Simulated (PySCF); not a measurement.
NICS in isomers of C7H6N2.

NICS is the negative of the GIAO shielding at a point without a nucleus: at the ring centre (0) and 1 Å above and below it (1); zz is the component along the ring normal. Level: GIAO PBE0/pcSseg-1 (PySCF, non-relativistic, gas phase) on the GFN2-xTB geometries, one conformer each. Atom numbers follow the mapped SMILES.

Question: Order these rings by mean NICS(1)zz, lowest (most negative) first (ppm).
A. ring C7–C8–C9 in `[CH:1]#[C:2]/[C:3]([C:4]#[N:5])=[N:6]\[CH:7]1[CH2:8][CH2:9]1`
B. ring C4–C5–N6–C7–N8–C9 in `[CH3:1][C:2]#[C:3][c:4]1[cH:5][n:6][cH:7][n:8][cH:9]1`
C. ring C4–C5–N6–C7–C8–C9 in `[H]/[N:1]=[C:2]1\[CH2:3][c:4]2[cH:5][n:6][cH:7][cH:8][c:9]21`
D. ring C3–C4–C5–C6–C7–C8 in `[N:1]#[C:2][c:3]1[cH:4][cH:5][cH:6][cH:7][c:8]1[NH2:9]`
E. ring C3–C4–C5–C6–C9 in `[CH2:1]=[N:2][C@@H:3]1[CH:4]=[CH:5][C:6]([C:7]#[N:8])=[CH:9]1`

Answer: C (-27.2), B (-26.2), D (-22.5), A (-21.2), E (-7.1).

```json
{"SMILES": "[H]/N=C1\\Cc2cnccc21", "ring": "6-membered ring with N; formal bonds all aromatic", "NICS(0)": "-7.1", "NICS(1)": "-10.8", "NICS(1)zz": "-27.2", "HOMA": "0.96", "rms pucker (Å)": "0.00", "ring atoms with four or more neighbours": "0"}
{"SMILES": "CC#Cc1cncnc1", "ring": "6-membered ring with 2 N; formal bonds all aromatic", "NICS(0)": "-6.2", "NICS(1)": "-10.6", "NICS(1)zz": "-26.2", "HOMA": "0.98", "rms pucker (Å)": "0.00", "ring atoms with four or more neighbours": "0"}
{"SMILES": "N#Cc1ccccc1N", "ring": "6-membered carbocycle; formal bonds all aromatic", "NICS(0)": "-8.0", "NICS(1)": "-9.7", "NICS(1)zz": "-22.5", "HOMA": "0.96", "rms pucker (Å)": "0.00", "ring atoms with four or more neighbours": "0"}
{"SMILES": "C#C/C(C#N)=N\\C1CC1", "ring": "3-membered carbocycle; formal bonds all single", "NICS(0)": "-41.1", "NICS(1)": "-6.9", "NICS(1)zz": "-21.2", "HOMA": "–", "rms pucker (Å)": "0.00", "ring atoms with four or more neighbours": "3"}
{"SMILES": "C=N[C@@H]1C=CC(C#N)=C1", "ring": "5-membered carbocycle; formal bonds 2 double, 3 single", "NICS(0)": "-2.7", "NICS(1)": "-4.7", "NICS(1)zz": "-7.1", "HOMA": "–", "rms pucker (Å)": "0.01", "ring atoms with four or more neighbours": "1"}
```

NICS(0) gives another order. The isotropic NICS(1) gives the same order. HOMA uses Krygowski's 1993 parameters; it is left out where a ring has a four-coordinate atom, a triple bond, no multiple bond or a kind of bond without parameters. NICS(1) and NICS(1)zz are means over the two faces.

Time and hardware: 5 timed runs behind this (PBE0/pcSseg-1 NMR shielding; inputs of 15 atoms) took 22 s to 1.8 min of wall time each (median 44 s), on one thread of various AMD EPYC, Arm Neoverse and Intel Xeon processors (where recorded). Some hosts were shared, so the times are rough.
